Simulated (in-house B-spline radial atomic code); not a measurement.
**PBEsol excitations of Bh7+**

Method: PBEsol. Computed with a B-spline radial code for spherical atoms: linear response of the closed shell [Rn] 5f14 with the functional's adiabatic kernel; scalar-relativistic (spin-free one-electron X2C), finite nucleus, no spin-orbit coupling, no double excitations, S, P, D and F terms only; shells from n = 4 respond. Only terms of natural parity with L up to 3 were computed.

Spin-orbit coupling is strong here, so these LS terms don't match observed levels.

Command:
```bash
python run_td.py task.json out
```
Settings (radii: box in bohr, nucleus in fm):
```
Z                        107
electrons                100
configuration            [Rn] 5f14
hamiltonian              x2c
method                   pbesol
box_radius               12.81
rms_radius               5.97332
intervals                68
```

Cost of the run: 3.3 s on 1 thread of Intel(R) Xeon(R) 6975P-C (Granite Rapids) (shared host).

The lowest states, in the order of their Tamm-Dancoff energies; the method's threshold (minus the highest occupied level) is 122.25 eV. Labels give the largest channel, * marks a mixed state, and oscillator strengths are full-response dipole values. Semilocal kernels can invert the small singlet-triplet splittings of Rydberg terms. Energies in eV:

```tsv
state	full response	Tamm-Dancoff	oscillator strength
5f → 6d 3P	41.10	41.15	-
5f → 6d 3F	41.62	41.64	-
5f → 6d 1F	42.41	42.42	-
5f → 6d 1P	?	?	?
6p → 6d 3P	?	?	-
6p → 6d 3F	46.82	46.86	-
```

Question: Where does 6p → 6d 3P lie?

Answer: At 46.45 eV in full response, 46.50 eV in Tamm-Dancoff.

Question: Where does 5f → 6d 1P lie?

Answer: At 43.72 eV in full response, 43.88 eV in Tamm-Dancoff, oscillator strength 0.115.

Question: How large is the singlet-triplet splitting of 5f → 6d (F terms) in Tamm-Dancoff?

Answer: 0.786 eV, from the unrounded values.

Question: What polarisabilities and dispersion coefficient does the method give?

Answer: Dipole 2.467 bohr³, quadrupole 2.886 bohr⁵, C6 12.78 hartree·bohr⁶ for two such species.
